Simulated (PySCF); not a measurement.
How well do the runs reproduce experiment for CHBr3?

**Experimental background.**

NIST CCCBDB Release 22 (SRD 101), experimental dipoles lists, for the gas: dipole moment (dielectric constant against temperature) 0.99 D.

From NIST CCCBDB Release 22 (SRD 101), experimental polarizabilities, for the gas: mean polarisability 11.84 Å³.

Wang, Chong, Molecules 2025, 30, 2887 (The role of exchange energy in modeling core-electron binding energies of strongly polar bonds) lists, for the gas: C 1s binding energy of C2 293.99 eV.

From Thomas, Saethre, Boerve, Bozek, Huttula, Kukk, J. Phys. Chem. A 2004, 108, 4983 (carbon 1s photoelectron spectroscopy of halomethanes), for the gas: C 1s binding energy of C2 293.991 eV.

How close the calculation comes is told at the end.

Species: CHBr3.
Atom-mapped SMILES: `[Br:1][CH:2]([Br:3])[Br:4]` (hydrogens: H5 on C2)

Geometry (PBE0-D3(BJ)/def2-TZVP, Å), atoms numbered from 1 in this order:
```
atom  x, y, z in Å
Br1    0.304    1.374   -1.264
C2     0.061    0.034    0.093
Br3    0.931   -1.617   -0.370
Br4   -1.796   -0.231    0.511
H5     0.539    0.404    0.992
```

Runs made with PySCF (gas phase, on this PBE0-D3(BJ)/def2-TZVP geometry; non-relativistic but for the core-level run):

| level | job | basis functions | wall time |
| --- | --- | --- | --- |
| PBE0-D3(BJ)/def2-TZVP, grid level 2 | geometry optimisation from a GFN2-xTB start shaken at random | 181 | 90 s |
| B97-2/pcSseg-2 | shieldings | 239 | 24 s |
| KT3/pcSseg-2 | shieldings | 239 | 28 s |
| PBE0/pcSseg-2 | shieldings, charges and field gradients | 239 | 26 s |
| wB97X-D/pcSseg-2 | shieldings | 239 | 35 s |
| CAM-B3LYP/aug-cc-pVTZ | 10 singlets by full TDDFT, 4 Tamm–Dancoff triplets, polarisability | 246 | 43 s |
| PBE0/aug-cc-pVTZ | 10 singlets by full TDDFT, 4 Tamm–Dancoff triplets, polarisability, dynamic polarisability | 246 | 41 s |
| wB97X-D/aug-cc-pVTZ | 10 singlets by full TDDFT, 4 Tamm–Dancoff triplets, polarisability, ΔSCF ions | 246 | 3.4 min |
| delta-SCF UKS SCAN, pcX-3 on the ionised atom, pcseg-2 elsewhere, spin-free X2C | ΔSCF core ionisation, 1 hole | 227 | 6.7 s |

Hardware: Arm Neoverse V2, one thread (shared host).

Results beside the measurements:

**Dipole moment.** Measured: 0.99 D (NIST CCCBDB Release 22 (SRD 101), experimental dipoles).

| level | computed (D) | computed − measured (D) | % (from the printed values) |
| --- | --- | --- | --- |
| PBE0-D3(BJ)/def2-TZVP | 0.90 | -0.09 | -9 |
| B97-2/pcSseg-2 | 0.91 | -0.08 | -8 |
| KT3/pcSseg-2 | 0.85 | -0.14 | -14 |
| PBE0/pcSseg-2 | 0.91 | -0.08 | -8 |
| wB97X-D/pcSseg-2 | 0.92 | -0.07 | -7 |
| CAM-B3LYP/aug-cc-pVTZ | 0.88 | -0.11 | -11 |
| PBE0/aug-cc-pVTZ | 0.87 | -0.12 | -12 |
| wB97X-D/aug-cc-pVTZ | 0.88 | -0.11 | -11 |

Closest is wB97X-D/pcSseg-2 (-0.07 D), furthest KT3/pcSseg-2 (-0.14 D); one molecule doesn't rank methods. All 8 levels lie below the measurement. The computed dipoles belong to one fixed geometry; measured ones are averaged over vibrations unless marked μe. Magnitudes are compared, not signs.

**Mean polarisability.** Measured: 11.84 Å³ (NIST CCCBDB Release 22 (SRD 101), experimental polarizabilities).

```
                level  computed (Å³)  computed − measured (Å³)  % (from the printed values)
CAM-B3LYP/aug-cc-pVTZ          11.58                     -0.26                           -2
     PBE0/aug-cc-pVTZ          11.69                     -0.15                           -1
  wB97X-D/aug-cc-pVTZ          11.65                     -0.19                           -2
```

Closest is PBE0/aug-cc-pVTZ (-0.15 Å³), furthest CAM-B3LYP/aug-cc-pVTZ (-0.26 Å³); one molecule doesn't rank methods. All 3 levels lie below the measurement. The computed values are static and purely electronic, with core orbitals frozen in the response (1 au = 0.148185 Å³). The table of measured values doesn't say here whether a value is static or optical, or holds a vibrational part.

**Core binding energies.** PySCF, delta-SCF UKS SCAN, pcX-3 on the ionised atom, pcseg-2 elsewhere, spin-free X2C.

| level and atom | computed (eV) | measured (eV) | computed − measured (eV) |
| --- | --- | --- | --- |
| C 1s, C2 | 294.07 | 293.99 and 293.991 | +0.08 |

Sources, in the order of the opening: Wang, Chong, Molecules 2025, 30, 2887 (The role of exchange energy in modeling core-electron binding energies of strongly polar bonds); Thomas, Saethre, Boerve, Bozek, Huttula, Kukk, J. Phys. Chem. A 2004, 108, 4983 (carbon 1s photoelectron spectroscopy of halomethanes). The computed values are vertical, without vibrational structure; measured positions hang on the energy calibration. 

The geometry is computed, not the measured one. Where a level misses, the cause wasn't examined.
